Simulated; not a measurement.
Someone proposes this structure and relaxes it. [TiCl3(OH)]+ (intended: bonds Ti1–Cl2, Ti1–Cl3, Ti1–Cl4, Ti1–O5, O5–H6), every atom displaced at random, sigma 0.30 A.

```xyz
6

Ti     0.2378    -0.1476     0.2684
Cl     2.1314     0.8845    -0.9889
Cl     1.0328    -0.7166     1.8877
Cl     0.3721    -1.7144    -1.0212
O     -1.6232     0.4481    -0.1678
H     -2.1508     1.2460     0.0218
```
Charge +1, spin multiplicity 2.

Problem. Where does a relaxation with B3LYP (VWN5)/def2-TZVP, unrestricted as run take it?

Solution. After 12 energy evaluations the energy has fallen by 53.4 kcal/mol and the intended bonds are there. The end point (Cs): minimum.

Final geometry:
```xyz
6

Ti     0.2126    -0.1237     0.1622
Cl     1.8866     0.6879    -1.1529
Cl     0.7546    -0.5644     2.1817
Cl     0.5901    -1.7896    -1.3454
O     -1.2969     0.6794    -0.0102
H     -2.1469     1.1104     0.1646
```

At the end point <S²> = 0.76. The multiplicity was held at 2; other spin states were not compared, and one may lie lower. Bonds are judged by distance (1.2 times the sum of covalent radii, 1.32 for bridging hydrogen, 1.5 where pieces are held stiffly; atoms across a flat four-ring of two O, N, S or halogen bridges, and doubly bridged s-block atoms, are not joined).
